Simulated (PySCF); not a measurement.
**How methods differ on the excitation energy of At**

At [Xe] 4f14 5d10 6s2 6p5 (2P) → At [Xe] 4f14 5d10 6s1 6p6 (2S), as a difference of total energies. Computed with PySCF 2.14 in aug-cc-pwCVDZ-PP with ECP60MDF, with scalar relativity through the core potential. Correlated levels: valence and next inner shell: nothing frozen outside the core potential. The calculations carry no spin-orbit coupling.

| method | excitation energy (eV) |
| --- | --- |
| UHF | 14.667 |
| MP2 (valence and next inner shell) | 12.545 |
| SCS-MP2 (valence and next inner shell) | 12.380 |
| CCSD (valence and next inner shell) | 11.758 |
| CCSD(T) (valence and next inner shell) | 5.648 |

Problem. How much does correlation contribute at CCSD(T) (valence and next inner shell)?

Solution. 5.648 − (14.667) = -9.019 eV, measured against UHF.

The upper state lies above the first ionisation limit, where it may autoionise and the basis confines it.

The coupled-cluster amplitudes are large for the upper state (T1 above 0.03 or a double amplitude above 0.15), so a single reference is strained.
